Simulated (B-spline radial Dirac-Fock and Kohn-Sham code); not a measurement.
## Bk⁶⁸⁺: eigenvalues, ΔSCF and the reference

System: the Bk⁶⁸⁺ ion in the configuration [Ar] 3d10 4s1.

The density-functional columns are spherical, spin-unpolarised Dirac-Kohn-Sham results without Breit or QED terms: −ε is minus the orbital energy of the initial state and ΔSCF the difference of two total energies. The reference in the last column comes from Dirac-Fock ΔSCF + Breit + QED. All numbers are from a radial finite-basis atomic code, in eV; a selection of levels is shown. For the 1s level of heavy atoms much of the gap between ΔSCF and the reference is the Breit and QED part, -886.0 eV here; for other levels the error of the functional can be larger.

```tsv
level	LDA −ε	LDA ΔSCF	Dirac-Fock
K (1s)	136184.2	137075.4	136181.5
L1 (2s)	29560.4	29769.3	29777.8
L2 (2p1/2)	28776.7	29039.8	28909.3
L3 (2p3/2)	23755.7	23962.7	23943.0
M2 (3p1/2)	10308.6	10400.8	10415.1
M3 (3p3/2)	9079.3	9160.4	9187.9
M4 (3d3/2)	8543.8	8637.9	8626.4
M5 (3d5/2)	8296.7	8387.3	8383.7
N1 (4s)	5340.0	5382.0	5362.7
```

For the outermost level NIST gives 5360 ± 50 eV (theoretical); the differences from it are LDA −ε -19.97, LDA ΔSCF +21.97, Dirac-Fock +2.66 eV.

Values without a named source are computed, but for edge energies of neutral atoms, which are taken from tables.
